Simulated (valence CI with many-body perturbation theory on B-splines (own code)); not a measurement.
The numbers below are computed, except where a source is named.
## Level structure of Cn⁷⁹⁺

Method: relativistic CI+MBPT: five valence electrons over a frozen Dirac-Fock core [Ar] 3d10, a basis of 9 s, 9 p, 8 d, 6 f, 3 g, 1 h functions for each j, with the one-electron correlation potential Σ1 (screened to all orders), the two-electron term Σ2, the three-electron term Σ3, Breit, model QED; selected single and double excitations, second order for the rest (own B-spline code, finite nucleus).

No measured spectrum was set against this ion. As an estimate, large intervals hold to a few tenths of a per cent, small ones and those within an open d or f shell to about a per cent. Among the levels kept, up to 610 cm⁻¹ of a level comes from second order outside the variational space, and about a tenth of that is noise between levels of different J, which matters for small intervals. The start configuration was taken from a lighter ion of the sequence.

Levels 1 to 45 of 63, with energies above the lowest level, (4s^2 4p1/2^2 4p3/2) J=3/2. "Leading %" is the weight of the configuration and term that name the level; weights of strongly mixed levels are sums over their largest components and can fall short. In the jj column 3d3/2^4 stands for four electrons in 3d with j = 3/2.

| No. | Configuration | Term | J | E (Ry) | Leading % | Leading jj | Second component | g |
| --- | --- | --- | --- | --- | --- | --- | --- | --- |
| 1 | 4s²4p³ | ²P° | 3/2 | 0.00 | 49 | 4s^2 4p1/2^2 4p3/2 (100 %) | 28 % 4s²4p³ ²D° | 1.324 |
| 2 | 4s²4p²4d | ²D | 3/2 | 21.97 | 43 | 4s^2 4p1/2^2 4d3/2 (100 %) | 32 % 4s²4p²4d ⁴F | 0.781 |
| 3 | 4s²4p²4d | ²D | 5/2 | 35.49 | 37 | 4s^2 4p1/2^2 4d5/2 (100 %) | 18 % 4s²4p²4d ⁴D | 1.189 |
| 4 | 4s²4p²4f | ²F° | 5/2 | 58.84 | 42 | 4s^2 4p1/2^2 4f5/2 (100 %) | 29 % 4s²4p²4f ⁴G° | 0.843 |
| 5 | 4s²4p²4f | ²F° | 7/2 | 63.20 | 38 | 4s^2 4p1/2^2 4f7/2 (100 %) | 17 % 4s²4p²4f ⁴F° | 1.131 |
| 6 | 4s²4p³ | ⁴S° | 3/2 | 68.97 | 55 | 4s^2 4p1/2 4p3/2^2 (100 %) | 44 % 4s²4p³ ²D° | 1.454 |
| 7 | 4s²4p³ | ²D° | 5/2 | 69.62 | 100 | 4s^2 4p1/2 4p3/2^2 (100 %) |  | 1.184 |
| 8 | 4s²4p³ | ²P° | 1/2 | 70.53 | 100 | 4s^2 4p1/2 4p3/2^2 (100 %) |  | 0.643 |
| 9 | 4s4p⁴ | ⁴P | 5/2 | 84.64 | 66 | 4s 4p1/2^2 4p3/2^2 (98 %) | 31 % 4s4p⁴ ²D | 1.453 |
| 10 | 4s4p⁴ | ²S | 1/2 | 86.65 | 62 | 4s 4p1/2^2 4p3/2^2 (94 %) | 22 % 4s4p⁴ ⁴P | 1.996 |
| 11 | 4s4p⁴ | ²P | 3/2 | 86.76 | 48 | 4s 4p1/2^2 4p3/2^2 (90 %) | 31 % 4s4p⁴ ²D | 1.177 |
| 12 | 4s²4p²4d | ⁴F | 5/2 | 90.74 | 46 | 4s^2 4p1/2 4p3/2 4d3/2 (99 %) | 44 % 4s²4p²4d ²F | 0.957 |
| 13 | 4s²4p²4d | ⁴F | 3/2 | 90.89 | 40 | 4s^2 4p1/2 4p3/2 4d3/2 (98 %) | 26 % 4s²4p²4d ⁴D | 0.884 |
| 14 | 4s²4p²4d | ⁴D | 1/2 | 90.89 | 80 | 4s^2 4p1/2 4p3/2 4d3/2 (99 %) | 13 % 4s²4p²4d ²P | 0.190 |
| 15 | 4s²4p²4d | ²G | 7/2 | 91.45 | 57 | 4s^2 4p1/2 4p3/2 4d3/2 (99 %) | 25 % 4s²4p²4d ²F | 1.003 |
| 16 | 4s²4p²4d | ²D | 5/2 | 93.44 | 38 | 4s^2 4p1/2 4p3/2 4d3/2 (98 %) | 24 % 4s²4p²4d ²F | 1.132 |
| 17 | 4s²4p²4d | ²D | 3/2 | 93.77 | 36 | 4s^2 4p1/2 4p3/2 4d3/2 (91 %) | 26 % 4s²4p²4d ²P | 1.181 |
| 18 | 4s²4p²4d | ²P | 1/2 | 93.86 | 40 | 4s^2 4p1/2 4p3/2 4d3/2 (96 %) | 32 % 4s²4p²4d ⁴P | 1.666 |
| 19 | 4s²4p²4d | ⁴D | 7/2 | 103.22 | 49 | 4s^2 4p1/2 4p3/2 4d5/2 (100 %) | 36 % 4s²4p²4d ⁴F | 1.302 |
| 20 | 4s²4p²4d | ²G | 9/2 | 103.97 | 65 | 4s^2 4p1/2 4p3/2 4d5/2 (100 %) | 34 % 4s²4p²4d ⁴F | 1.173 |
| 21 | 4s²4p²4d | ²P | 3/2 | 104.19 | 48 | 4s^2 4p1/2 4p3/2 4d5/2 (99 %) | 22 % 4s²4p²4d ⁴P | 1.315 |
| 22 | 4s²4p²4d | ²F | 5/2 | 104.44 | 39 | 4s^2 4p1/2 4p3/2 4d5/2 (99 %) | 26 % 4s²4p²4d ²D | 1.098 |
| 23 | 4s²4p²4d | ⁴P | 5/2 | 105.57 | 42 | 4s^2 4p1/2 4p3/2 4d5/2 (98 %) | 36 % 4s²4p²4d ²D | 1.295 |
| 24 | 4s²4p²4d | ²F | 7/2 | 105.84 | 69 | 4s^2 4p1/2 4p3/2 4d5/2 (99 %) | 18 % 4s²4p²4d ⁴F | 1.134 |
| 25 | 4s²4p²4d | ²D | 3/2 | 106.18 | 60 | 4s^2 4p1/2 4p3/2 4d5/2 (99 %) | 23 % 4s²4p²4d ²P | 0.935 |
| 26 | 4s²4p²4d | ²P | 1/2 | 106.31 | 55 | 4s^2 4p1/2 4p3/2 4d5/2 (99 %) | 38 % 4s²4p²4d ²S | 1.218 |
| 27 | 4s4p³4d | ⁴D° | 5/2 | 106.36 | 29 | 4s 4p1/2^2 4p3/2 4d3/2 (99 %) | 16 % 4s4p³4d ⁶D° | 1.231 |
| 28 | 4s4p³4d | ⁴D° | 3/2 | 106.42 | 30 | 4s 4p1/2^2 4p3/2 4d3/2 (98 %) | 19 % 4s4p³4d ⁶D° | 1.232 |
| 29 | 4s4p³4d | ⁴P° | 1/2 | 106.48 | 48 | 4s 4p1/2^2 4p3/2 4d3/2 (99 %) | 24 % 4s4p³4d ⁶D° | 2.255 |
| 30 | 4s4p³4d | ²F° | 7/2 | 107.10 | 27 | 4s 4p1/2^2 4p3/2 4d3/2 (98 %) | 22 % 4s4p³4d ⁴F° | 1.205 |
| 31 | 4s4p³4d | ²D° | 3/2 | 108.29 | 35 | 4s 4p1/2^2 4p3/2 4d3/2 (93 %) | 14 % 4s4p³4d ⁴D° | 1.006 |
| 32 | 4s4p³4d | ²F° | 5/2 | 108.82 | 36 | 4s 4p1/2^2 4p3/2 4d3/2 (96 %) | 20 % 4s4p³4d ⁴G° | 0.925 |
| 33 | 4s4p³4d | ⁴D° | 1/2 | 108.95 | 44 | 4s 4p1/2^2 4p3/2 4d3/2 (95 %) | 30 % 4s4p³4d ²P° | 0.539 |
| 34 | 4s²4p4d² | ⁴G° | 5/2 | 113.22 | 48 | 4s^2 4p1/2 4d3/2^2 (96 %) | 36 % 4s²4p4d² ²F° | 0.757 |
| 35 | 4s²4p4d² | ²P° | 1/2 | 115.70 | 48 | 4s^2 4p1/2 4d3/2^2 (95 %) | 34 % 4s²4p4d² ⁴D° | 0.640 |
| 36 | 4s²4p4d² | ²D° | 3/2 | 116.29 | 40 | 4s^2 4p1/2 4d3/2^2 (94 %) | 30 % 4s²4p4d² ⁴F° | 0.805 |
| 37 | 4s4p³4d | ⁴F° | 9/2 | 118.63 | 51 | 4s 4p1/2^2 4p3/2 4d5/2 (99 %) | 24 % 4s4p³4d ⁶D° | 1.325 |
| 38 | 4s4p³4d | ²D° | 5/2 | 119.92 | 30 | 4s 4p1/2^2 4p3/2 4d5/2 (98 %) | 22 % 4s4p³4d ⁴D° | 1.358 |
| 39 | 4s4p³4d | ⁴D° | 7/2 | 120.52 | 31 | 4s 4p1/2^2 4p3/2 4d5/2 (97 %) | 21 % 4s4p³4d ²F° | 1.254 |
| 40 | 4s4p³4d | ²D° | 3/2 | 120.74 | 37 | 4s 4p1/2^2 4p3/2 4d5/2 (96 %) | 17 % 4s4p³4d ⁴D° | 1.108 |
| 41 | 4s4p³4d | ⁴D° | 7/2 | 121.32 | 33 | 4s 4p1/2^2 4p3/2 4d5/2 (94 %) | 28 % 4s4p³4d ²F° | 1.210 |
| 42 | 4s4p³4d | ²P° | 1/2 | 122.11 | 50 | 4s 4p1/2^2 4p3/2 4d5/2 (98 %) | 28 % 4s4p³4d ⁴D° | 0.735 |
| 43 | 4s4p³4d | ²P° | 3/2 | 122.36 | 32 | 4s 4p1/2^2 4p3/2 4d5/2 (93 %) | 14 % 4s4p³4d ²D° | 1.325 |
| 44 | 4s4p³4d | ²D° | 5/2 | 122.68 | 35 | 4s 4p1/2^2 4p3/2 4d5/2 (93 %) | 22 % 4s4p³4d ²F° | 1.106 |
| 45 | 4s²4p4d² | ⁴G° | 7/2 | 125.90 | 42 | 4s^2 4p1/2 4d3/2 4d5/2 (83 %) | 13 % 4s²4p4d² ²G° | 0.999 |

The ionisation energy to 4s²4p² ³P0 of the next ion comes out as 6594.1 eV. All 63 levels together are meant to be complete up to 131.18 Ry.

The run behind this needed 5.6 min on one thread of AMD EPYC 7R43 (Zen 3). The host was shared, so the time is rough.
